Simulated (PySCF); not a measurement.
These are B3LYP-D3(BJ)/def2-TZVP // PBE-D3(BJ)/def2-SVP (PySCF) values and carry that method's errors. Isolated molecules, 0 K electronic values unless said otherwise. One relaxed conformer stands for a flexible species; it need not be the lowest. B3LYP has the VWN-RPA correlation part, as in Gaussian. 

Reference species: [Hf(NH2)2(N(CH3)2)2] (neutral, multiplicity 1).

```json
{
 "HOMO": "-5.72 eV",
 "HOMO–LUMO gap": "5.65 eV"
}
```

Changed species: [Hf(NH2)4] (0 of 4 NH2 replaced by N(CH3)2; the reference has 2 of 4 NH2 replaced by N(CH3)2).

### Question
Give the shifts of the HOMO and HOMO–LUMO gap.

### Answer
the HOMO falls by 0.70 eV, to -6.42 eV; the HOMO–LUMO gap increases by 0.59 eV, to 6.24 eV.
